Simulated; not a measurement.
Results at the PBE0-D4/def2-TZVP geometry: size of the dipole moment (B3LYP/def2-TZVPP) 2.14 D; size of the dipole moment (ωB97M-V/def2-TZVPP) 2.14 D; LUMO energy (PBE/def2-TZVPP) -0.83 eV.

Each molecule was computed in one conformer, which needn't be the lowest.

Question: Which molecule gave them?
A. `BrCCBr`
B. `F/C=C/Cl`
C. `CCCBr`
D. `CC(C)I`

Answer: C. The others give `CC(C)I`: 2.20, 2.18, -1.64; `F/C=C/Cl`: 0.15, 0.17, -1.18; `BrCCBr`: 0.00, 0.00, -1.67.

B3LYP here is the variant with VWN-RPA as its local correlation; programs differ in this.

Wall times of runs on species here: PBE0-D4/def2-TZVP vibrational analysis (2 runs), 45 s to 2 min each. They ran on 2 to 4 threads of Arm Neoverse V2 (where recorded). Some shared hosts; development build.
